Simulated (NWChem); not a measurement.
System: CH4AlF3O; SMILES of its parts OC.[F][Al]([F])[F]

NWChem input:

```
start job
memory heap 200 mb stack 900 mb global 1100 mb
geometry units angstroms noautoz
  Al    -0.061780     0.608253     0.016253
  F      1.473529     1.162235    -0.325153
  F     -0.841433     1.272154     1.317535
  F     -1.013920     0.141224    -1.266275
  C     -0.016667    -2.336125    -0.054383
  O      0.568946    -1.154040     0.564126
  H      0.159630    -2.327640    -1.131305
  H     -1.085115    -2.278582     0.143306
  H      0.410813    -3.222331     0.417606
  H      1.534006    -1.132818     0.431597
end
basis spherical
  Al library def2-svp
  F library def2-svp
  C library def2-svp
  O library def2-svp
  H library def2-svp
end
dft
  xc hcth407
  iterations 150
  mulliken
end
task dft energy
```

Parts of the log:

```
             Northwest Computational Chemistry Package (NWChem) 7.3.0
             --------------------------------------------------------

 C1  symmetry detected

                             Geometry "geometry" -> ""
                             -------------------------

 Output coordinates in angstroms (scale by  1.889725989 to convert to a.u.)

  No.       Tag          Charge          X              Y              Z
 ---- ---------------- ---------- -------------- -------------- --------------
    1 Al                  13.0000    -0.06653902     0.62324269    -0.09022239
    2 F                    9.0000     1.47792073     1.08830440    -0.51329395
    3 F                    9.0000    -0.80977095     1.46209673     1.12874782
    4 F                    9.0000    -1.04883034     0.03057429    -1.29579805
    5 C                    6.0000    -0.10052249    -2.30796381     0.19832564
    6 O                    8.0000     0.52494625    -1.07631818     0.66163847
    7 H                    1.0000     0.06063900    -2.43547863    -0.87343953
    8 H                    1.0000    -1.16415632    -2.19685825     0.39910389
    9 H                    1.0000     0.30996249    -3.14181914     0.77021830
   10 H                    1.0000     1.48825197    -1.09844943     0.51704448

 Effective nuclear repulsion energy (a.u.)     330.0671048136

                                 NWChem DFT Module
                                 -----------------

 Summary of "ao basis" -> "ao basis" (spherical)
 ------------------------------------------------------------------------------
       Tag                 Description            Shells   Functions and Types
 ---------------- ------------------------------  ------  ---------------------
 Al                         def2-svp                 8       18   4s3p1d
 F                          def2-svp                 6       14   3s2p1d
 C                          def2-svp                 6       14   3s2p1d
 O                          def2-svp                 6       14   3s2p1d
 H                          def2-svp                 3        5   2s1p

            General Information
            -------------------
          SCF calculation type: DFT
          Wavefunction type:  closed shell.
          No. of atoms     :    10
          No. of electrons :    58
           Alpha electrons :    29
            Beta electrons :    29
          Charge           :     0
          Spin multiplicity:     1
          Use of symmetry is: off; symmetry adaption is: off
          Maximum number of iterations: 150
          AO basis - number of functions:   108
                     number of shells:    50
          Convergence on energy requested:  1.00D-06
          Convergence on density requested:  1.00D-05
          Convergence on gradient requested:  5.00D-04

              XC Information
              --------------
                      HCTH407 Method XC Functional
                      HCTH407  Exchange Functional  1.000
                   HCTH407  Correlation Functional  1.000

             Grid Information
             ----------------
          Grid used for XC integration:  medium
          Radial quadrature: Mura-Knowles
          Angular quadrature: Lebedev.
          Tag              B.-S. Rad. Rad. Pts. Rad. Cut. Ang. Pts.
          ---              ---------- --------- --------- ---------
          Al                  1.25       88          11.0       590
          F                   0.50       49          12.0       434
          C                   0.70       49          10.0       434
          O                   0.60       49           7.0       434
          H                   0.35       45          12.0       434
          Grid pruning is: on
          Number of quadrature shells:   513
          Spatial weights used:  Erf1

      Superposition of Atomic Density Guess
      -------------------------------------

 Sum of atomic energies:        -653.98203174

      Non-variational initial energy
      ------------------------------

 Total energy =    -655.251763
 1-e energy   =   -1565.988673
 2-e energy   =     580.669805
 HOMO         =      -0.416531
 LUMO         =      -0.020857

     ---------------------------------------------
      Total Density - Mulliken Population Analysis
     ---------------------------------------------

    Atom       Charge   Shell Charges
 -----------   ------   -------------------------------------------------------
    1 Al  13    11.25   2.00  1.99  0.43  0.01  5.93  0.45  0.16  0.27
    2 F    9     9.67   1.99  1.15  0.79  3.56  2.18  0.00
    3 F    9     9.66   1.99  1.15  0.79  3.56  2.17  0.00
    4 F    9     9.67   1.99  1.15  0.79  3.56  2.18  0.00
    5 C    6     5.84   1.99  0.92  0.23  1.81  0.85  0.04
    6 O    8     8.53   1.99  1.06  0.64  2.93  1.90  0.01
    7 H    1     0.91   0.69  0.20  0.02
    8 H    1     0.92   0.69  0.20  0.02
    9 H    1     0.91   0.69  0.20  0.02
   10 H    1     0.63   0.51  0.07  0.05

   convergence    iter        energy       DeltaE   RMS-Dens  Diis-err
 ---------------- ----- ----------------- --------- --------- ---------
 d= 0,ls=0.0,diis     1   -657.3239801400 -9.87D+02  1.76D-02  1.25D+00
 d= 0,ls=0.0,diis     2   -657.1581627961  1.66D-01  9.84D-03  3.51D+00
 d= 0,ls=0.0,diis     3   -657.4594824294 -3.01D-01  1.09D-03  3.00D-02
 d= 0,ls=0.0,diis     4   -657.4609798575 -1.50D-03  5.49D-04  1.05D-02
 d= 0,ls=0.0,diis     5   -657.4619556437 -9.76D-04  1.62D-04  1.12D-03
  Resetting Diis
 d= 0,ls=0.0,diis     6   -657.4620562808 -1.01D-04  4.10D-05  4.66D-05
 d= 0,ls=0.0,diis     7   -657.4620612740 -4.99D-06  1.67D-05  1.77D-06
 d= 0,ls=0.0,diis     8   -657.4620611296  1.44D-07  9.69D-06  3.08D-06

         Total DFT energy =     -657.462061129589
      One electron energy =    -1571.808806690083
           Coulomb energy =      650.043246479015
    Exchange-Corr. energy =      -65.763605732075
 Nuclear repulsion energy =      330.067104813554

 Numeric. integr. density =       57.999997343487

                       DFT Final Molecular Orbital Analysis
                       ------------------------------------

 Vector   27  Occ=2.000000D+00  E=-3.204918D-01
              MO Center=  1.8D-01,  4.7D-01, -7.1D-01, r^2= 3.0D+00
   Bfn.  Coefficient  Atom+Function         Bfn.  Coefficient  Atom+Function
  ----- ------------  ---------------      ----- ------------  ---------------
    51      0.404975   4 F  py               23     -0.307201   2 F  py
    54     -0.281414   4 F  py               24      0.260813   2 F  pz
    26      0.216825   2 F  py               22      0.189478   2 F  px
    27     -0.183946   2 F  pz               52     -0.152741   4 F  pz
    25     -0.125587   2 F  px               55      0.115168   4 F  pz

 Vector   28  Occ=2.000000D+00  E=-3.136382D-01
              MO Center= -2.4D-01,  7.9D-01,  3.4D-01, r^2= 3.2D+00
   Bfn.  Coefficient  Atom+Function         Bfn.  Coefficient  Atom+Function
  ----- ------------  ---------------      ----- ------------  ---------------
    37      0.334731   3 F  py               38     -0.330993   3 F  pz
    23     -0.283135   2 F  py               51     -0.242500   4 F  py
    40     -0.237943   3 F  py               41      0.225212   3 F  pz
    80     -0.221218   6 O  pz               26      0.199660   2 F  py
    54      0.170549   4 F  py               83     -0.163649   6 O  pz

 Vector   29  Occ=2.000000D+00  E=-3.040713D-01
              MO Center= -2.5D-01,  9.3D-01, -3.7D-02, r^2= 3.1D+00
   Bfn.  Coefficient  Atom+Function         Bfn.  Coefficient  Atom+Function
  ----- ------------  ---------------      ----- ------------  ---------------
    36      0.387723   3 F  px               24     -0.297753   2 F  pz
    50     -0.284168   4 F  px               39     -0.274545   3 F  px
    52      0.224627   4 F  pz               27      0.214728   2 F  pz
    53      0.206134   4 F  px               23     -0.187707   2 F  py
    37      0.168506   3 F  py               55     -0.159520   4 F  pz

 Vector   30  Occ=0.000000D+00  E=-4.144171D-02
              MO Center=  8.3D-01, -9.4D-01,  2.9D-01, r^2= 4.7D+00
   Bfn.  Coefficient  Atom+Function         Bfn.  Coefficient  Atom+Function
  ----- ------------  ---------------      ----- ------------  ---------------
    77      0.750641   6 O  s               105     -0.749702  10 H  s
     4     -0.611932   1 Al s                63      0.539504   5 C  s
    68     -0.313309   5 C  py              100     -0.299724   9 H  s
    90     -0.266991   7 H  s                95     -0.239714   8 H  s
    76      0.235578   6 O  s                65     -0.204174   5 C  py

 Vector   31  Occ=0.000000D+00  E= 1.636935D-02
              MO Center= -2.6D-01, -3.0D-01, -2.5D-01, r^2= 7.0D+00
   Bfn.  Coefficient  Atom+Function         Bfn.  Coefficient  Atom+Function
  ----- ------------  ---------------      ----- ------------  ---------------
    63      1.207398   5 C  s                 4     -0.868444   1 Al s
    95     -0.680072   8 H  s                77     -0.578940   6 O  s
   105      0.552211  10 H  s                90     -0.519991   7 H  s
   100     -0.287537   9 H  s                49      0.248365   4 F  s
    68      0.242827   5 C  py               62      0.225613   5 C  s

 Vector   32  Occ=0.000000D+00  E= 1.989111D-02
              MO Center=  1.6D-01, -1.6D+00,  2.1D-01, r^2= 7.9D+00
   Bfn.  Coefficient  Atom+Function         Bfn.  Coefficient  Atom+Function
  ----- ------------  ---------------      ----- ------------  ---------------
    63      2.061181   5 C  s               100     -1.246316   9 H  s
    90     -0.826391   7 H  s                 4      0.648583   1 Al s
    95     -0.612122   8 H  s               105     -0.385664  10 H  s
    62      0.307932   5 C  s                77     -0.231758   6 O  s
    12      0.224378   1 Al py               81      0.220003   6 O  px

[...]
```

Level: HCTH/407/def2-SVP. Structure relaxed at the B3LYP/6-31G* (spherical d) level.
